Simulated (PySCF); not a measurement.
**Electron correlation in Fm⁹⁰⁺ (fermium, charge +90)**

Starting occupation: [Ne]. All numbers are calculated (PySCF 2.14, X2C-1e with screened-nucleus spin-orbit coupling, Gaussian nucleus, in an uncontracted even-tempered set (16 s from 23 bohr⁻², ratio 2.6; 14 p from 30 bohr⁻², ratio 2.6; 6 d from 31 bohr⁻², ratio 2.8; 3 f from 620 bohr⁻², ratio 2.8)). Frozen: 1s2; 8 electrons correlated; the 48 highest virtual spinors left out.

MP2 pair energies summed by pair of shells (mhartree):

```
       pair   energy  share (%)
2p1/2-2p3/2  -116.30       31.6
2p3/2-2p3/2  -106.63       29.0
2p3/2-2s1/2   -59.88       16.3
2p1/2-2s1/2   -37.89       10.3
2p1/2-2p1/2   -29.36        8.0
2s1/2-2s1/2   -17.80        4.8
```

Total MP2 correlation energy: -367.86 mhartree.

The virtual space was cut to 52 spinors, which keep -301.47 of the -367.86 mhartree of MP2 correlation.

```
  level  correlation energy (mhartree)
   CCSD                        -301.99
    (T)                          -0.01
CCSD(T)                        -302.00
```

Diagnostics: T1 = 1.1e-05, largest double amplitude 0.001.

Problem. Is a single reference adequate?

Solution. Yes: T1 lies below 0.03 and no double amplitude reaches 0.07.

The coupled-cluster values are those of the cut space; adding the MP2 remainder, -66.39 mhartree, estimates the full space.

At this charge the one-electron X2C treatment keeps the bare 1/r₁₂, with no two-electron picture change or Breit term. The effect here is smaller than on the frozen 1s shell.
